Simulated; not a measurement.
Reactions of `N#[C][Ge]([F])([F])[C]#N`.

Program: an electronic-structure code. Geometries: PBE0-D4/def2-TZVP. ΔE: electronic, gas phase. CCSD(T)/CBS is the MP2 limit (def2-TZVPP, def2-QZVPP) plus CCSD(T) − MP2 in def2-TZVPP, frozen cores. This one scheme is used for every species. Functionals use def2-TZVPP. B3LYP here is the variant with VWN-RPA as its local correlation; programs differ in this. def2 core potentials past Kr. For Ge, In, Se outer-core shells are correlated without core-valence functions, which leaves a few kJ/mol of doubt a bond. Scalar relativity is left out up to krypton. One conformer a species, not always the lowest.

```json
{"reaction": "`N#[C][Ge]([F])([F])[C]#N` + `N[SiH](N)Cl` → `N#C[Si](N)(N)Cl` + `N#[C][GeH]([F])[F]`", "B3LYP-D4 (kJ/mol)": "-63", "CCSD(T)/CBS(def2) (kJ/mol)": "-59"}
{"reaction": "`N#[C][Ge]([F])([F])[C]#N` + `Cl[SiH](Cl)Cl` → `N#[C][GeH]([F])[F]` + `N#C[Si](Cl)(Cl)Cl`", "B3LYP-D4 (kJ/mol)": "-37", "CCSD(T)/CBS(def2) (kJ/mol)": "-33"}
{"reaction": "`N#[C][Ge]([F])([F])[C]#N` + `NB(O)Cl` → `N#[C][Ge]([F])([F])[Cl]` + `N#CB(N)O`", "B3LYP-D4 (kJ/mol)": "-45", "CCSD(T)/CBS(def2) (kJ/mol)": "-38"}
{"reaction": "`N#[C][Ge]([F])([F])[C]#N` + `N#C[SiH3]` → `N#[C][GeH]([F])[F]` + `N#C[SiH2]C#N`", "B3LYP-D4 (kJ/mol)": "-37", "CCSD(T)/CBS(def2) (kJ/mol)": "-36"}
{"reaction": "`N#[C][Ge]([F])([F])[C]#N` + `BO` → `BOC#N` + `N#[C][GeH]([F])[F]`", "B3LYP-D4 (kJ/mol)": "83", "CCSD(T)/CBS(def2) (kJ/mol)": "98"}
{"reaction": "`N#[C][Ge]([F])([F])[C]#N` + `C[Se]C` → `[CH3][Ge]([F])([F])[C]#N` + `C[Se]C#N`", "B3LYP-D4 (kJ/mol)": "-50", "CCSD(T)/CBS(def2) (kJ/mol)": "-46"}
{"reaction": "`N#[C][Ge]([F])([F])[C]#N` + `[CH3][InH2]` → `[CH3][Ge]([F])([F])[C]#N` + `N#[C][InH2]`", "B3LYP-D4 (kJ/mol)": "-97", "CCSD(T)/CBS(def2) (kJ/mol)": "-100"}
```

Largest T1 diagnostic: 0.016, for `BOC#N`.

Wall-clock times of runs on species here (5 to 10 atoms): PBE0-D4/def2-TZVPP single point (18 runs), 0.65 to 7 s each on 2 to 4 threads; MP2/def2-QZVPP single point (14 runs), 6 to 30 s each on 2 to 4 threads; CCSD(T)/def2-TZVPP single point (18 runs), 2.5 s to 5.5 min each on 2 to 4 threads, plus one NVIDIA H100 GPU for one of the runs; PBE0-D4/def2-TZVP vibrational analysis (17 runs), 13 s to 3.1 min each on 2 to 4 threads. They ran on various Arm Neoverse and Intel Xeon processors (where recorded). Some hosts and some GPUs were shared, and the program was a development build.
